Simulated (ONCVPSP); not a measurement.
## Which change was made? (At, ONCV)

ONCVPSP 4.0.1 input, shortened (lines: element, Z, core and valence counts, functional; n l f; lmax; l rc ep ncon nbas qcut; lloc lpopt rc5 dvloc0; l nproj debl; icmod fcfact rcfact), PBEsol, scalar-relativistic:

```
  At 85.00   10    5  -116133      upf
    1    0    2.00
    2    0    2.00
    2    1    6.00
    3    0    2.00
    3    1    6.00
    3    2   10.00
    4    0    2.00
    4    1    6.00
    4    2   10.00
    4    3   14.00
    5    0    2.00
    5    1    6.00
    5    2   10.00
    6    0    2.00
    6    1    5.00
    2
    0    1.45    0.00    4    7   10.80
    1    1.70    0.00    4    9    7.10
    2    1.45    0.00    4    9   12.70
    2    5    1.45    0.00
    0    2    1.00
    1    2    0.90
    2    0    3.20
    0    0.00    0.00
```

Cutoffs, loose and tight: the cutoffs (Ha) at which the residual kinetic energy of the hardest occupied pseudo-wave falls to 1 and 0.1 mHa per electron. They do not see the model core or the augmentation charge, which bear on the density cutoff. Test errors are all-electron minus pseudo excitation energies from the reference, over the configurations 5s2 5p6 5d10 6s2 6p4; 5s2 5p6 5d10 6s2 6p3; 5s2 5p6 5d10 6s2 6p2; 5s2 5p6 5d9 6s2 6p6; variants that change the core or the reference have their own tests.

The base gives: outcome: generated; cutoff, loose: 38 Ha; cutoff, tight: 45 Ha; bound ghosts: none; GHOST(+) flags above zero: none; largest test error (meV): -30.

After one change the result is: outcome: generated; cutoff, loose: 38 Ha; cutoff, tight: 44 Ha; bound ghosts: none; GHOST(+) flags above zero: s; largest test error (meV): +12. Which change was it?
A. non-relativistic
B. p: rc 1.18
C. s: qcut 15.3; p: qcut 10; d: qcut 17.9

A. The others give: s: qcut 15.3; p: qcut 10; d: qcut 17.9 → outcome: failed: ERROR pspot: first pseudo wave function has node, program will stop | p: rc 1.18 → outcome: failed: test_data: rc < rc(lloc) for l = 1. Not allowed..
